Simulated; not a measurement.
An input meant for ZrCp(SMe)3 (C8H14S3Zr) (charge 0, singlet).

```yaml
crystal:
  periodic: [false, false, false]
  atoms:
    - {symbol: Zr, position_ang: [0.020179, -0.102524, -0.645199]}
    - {symbol: C, position_ang: [-0.363955, 1.089031, 1.551529]}
    - {symbol: C, position_ang: [0.988094, 0.636473, 1.549645]}
    - {symbol: C, position_ang: [0.972989, -0.793426, 1.576192]}
    - {symbol: C, position_ang: [-0.385740, -1.221732, 1.589758]}
    - {symbol: C, position_ang: [-1.212413, -0.058351, 1.565439]}
    - {symbol: H, position_ang: [-0.693539, 2.135491, 1.528715]}
    - {symbol: H, position_ang: [1.882534, 1.270347, 1.546952]}
    - {symbol: H, position_ang: [1.859576, -1.441012, 1.576552]}
    - {symbol: H, position_ang: [-0.740218, -2.259270, 1.608226]}
    - {symbol: H, position_ang: [-2.309305, -0.051598, 1.563484]}
    - {symbol: S, position_ang: [2.060882, 0.597053, -1.799064]}
    - {symbol: C, position_ang: [2.581444, 2.229759, -1.131078]}
    - {symbol: H, position_ang: [3.119023, 2.765947, -1.938104]}
    - {symbol: H, position_ang: [3.274478, 2.094082, -0.276208]}
    - {symbol: H, position_ang: [1.712852, 2.842608, -0.819725]}
    - {symbol: S, position_ang: [-1.588469, 1.412266, -1.698190]}
    - {symbol: C, position_ang: [-3.153416, 1.579104, -0.753599]}
    - {symbol: H, position_ang: [-3.831838, 2.279762, -1.287979]}
    - {symbol: H, position_ang: [-3.831838, 2.229762, -1.337979]}
    - {symbol: H, position_ang: [-2.974605, 2.051779, 0.232182]}
    - {symbol: S, position_ang: [-0.389342, -2.265959, -1.711352]}
    - {symbol: C, position_ang: [0.556881, -3.617882, -0.904884]}
    - {symbol: H, position_ang: [1.428017, -3.868108, -1.540816]}
    - {symbol: H, position_ang: [-0.094586, -4.509448, -0.822566]}
    - {symbol: H, position_ang: [0.921056, -3.339941, 0.102395]}
basis:
  gaussian: {orbitals: def2-SVP}
hamiltonian: {xc: {name: HF}}
scf: {omitted_lower_state_checks: [starts]}
```

```sh
$ dft run in.yaml --threads 2 --pin off --events-out ev --progress --plain --max-ram 22528MiB --backend cuda --devices 0, --max-vram 18GiB
```

Output, abridged:

```
Functional definition: HF
  name "HF"
  cite "Fock, Z. Phys. 61, 126 (1930) doi:10.1007/BF01340294"
  parent pbe
  exchange = exact_x
  correlation = 0
these checks for a lower state are left out or cut short: starts
3579 factors; their error is unknown
mean field evaluation 1: about -41993.9977 eV, gradient 4.4e1 eV
mean field evaluation 2: about -41999.0267 eV, gradient 2.4e1 eV
mean field evaluation 4: about -42000.6755 eV, gradient 2.4e0 eV
mean field evaluation 8: about -42000.7045 eV, gradient 1.4e-1 eV
mean field -42001.77163622 eV, -1543.5366378078 hartree, gradient 3.3e-5 eV, S^2 0.000000; 0 other end points of the search recorded, 0 dependent functions left out
reference -42001.77163622 eV, -1543.5366378078 hartree; 61, 61 occupied and 206, 206 virtual orbitals, 3579 factors
Total energy: -42001.77163622 eV, -1543.5366378078 hartree
Checks for a lower state left out: starts
```

Q: What is wrong with this run?

A: One atom was put on top of another. Self-consistency was reached. The result belongs to that input, not to the species as meant.

Timing: the run behind this (26 atoms in its input) took 1.9 s (wall time) on one NVIDIA H100 GPU, with 2 threads of AMD EPYC 7R13. The host and GPU were shared with other jobs. The program was a development build.
